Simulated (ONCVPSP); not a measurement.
# Before and after: ONCV potential for U (Z = 92)

uranium (U), optimised norm-conserving Vanderbilt (ONCV), made with ONCVPSP 4.0.1 (PBE, scalar-relativistic). Core [Xe] 4f14 5d10, reference 5f3 6s2 6p6 6d1 (charge +2). Waves: 6s: rc 1.75 bohr, ncon 5, nbas 9, qcut 2.9 1/bohr, 3 projectors, debl 2 Ha; 6p: rc 1.85 bohr, ncon 4, nbas 7, qcut 5.2 1/bohr, 2 projectors, debl 0.9 Ha; 6d: rc 2.60 bohr, ncon 4, nbas 8, qcut 3.2 1/bohr, 3 projectors, debl 2.7 Ha; 5f: rc 1.95 bohr, ncon 3, nbas 7, qcut 8.2 1/bohr, 2 projectors, debl 3.4 Ha. Local part: polynomial inside 1.15 bohr (lpopt 5, dvloc0 1 Ha). Core correction: Teter function, fcfact 3.5, rcfact 1.55.

In the s channel the program set the typed energies aside and used -2.240, 0.250, 2.250 Ha. In the p channel the program set the typed energies aside and used -1.333, 0.250 Ha.

Change: all radii but the core radius scaled by about 0.84 (s 1.48, p 1.56, d 2.18, f 1.64 bohr); local potential polynomial inside 0.96 bohr (lpopt 5, dvloc0 1 Ha).

Cutoffs: the cutoffs (Ha) at which the residual kinetic energy of the hardest occupied pseudo-wave falls to 1 and 0.1 mHa per electron; they do not see the model core or the augmentation charge, which bear on the density cutoff. Errors are all-electron minus pseudo energies relative to the spin-unpolarised reference configuration.

Problem. What does the change do?

Solution. The potential gets harder (71 Ha and 79 Ha → 89 Ha and 103 Ha); both files keep a bound ghost (p, s); the number of tests with a reliable result goes from 4 to 3; of the 3 tests that both files solve, the error grows in 3 and shrinks in 0 by more than 15 % and 0.3 meV (median size 1.5 → 1.8 meV). A smaller radius makes the pseudo-wave follow the all-electron one further in, where it bends more sharply, so more plane waves are needed. That the errors move this way runs against the usual rule that smaller radii transfer better.

| quantity | base | changed |
| --- | --- | --- |
| cutoff, loose | 71 Ha | 89 Ha |
| cutoff, tight | 79 Ha | 103 Ha |
| loose cutoff by channel | s 71 Ha, p 13 Ha, d 4.7 Ha, f 28 Ha | s 89 Ha, p 14 Ha, d 4.9 Ha, f 31 Ha |
| bound ghosts | p, s | s, p |
| GHOST(+) flags under 300 eV | d at 160.1 eV | d at 92.1 eV |
| tests with a reliable result | 4 of 4 | 3 of 4 |
| error for 5f3 6s2 6p6 6d1 7s2, meV [ΔE -18.75 eV] | -0.6 | +1.4 |
| error for 5f3 6s2 6p6 6d1 7s1, meV [ΔE -12.05 eV] | +1.8 | +2.5 |
| error for 5f3 6s2 6p6 6d1.5 7s1.5, meV [ΔE -17.78 eV] | +1.5 | +1.8 |
| rms error of d²Exc/dni dnj with the model core, mHa | 1.89 | 1.70 |

 A true bound ghost makes a file unfit for plane-wave use even where its test errors are small: the radial tests pick states by their node count and pass the ghost by.

Run times: of two timed runs behind this, the shorter needed 5.6 s of wall time and the longer 5.8 s, on one thread (processor not recorded).
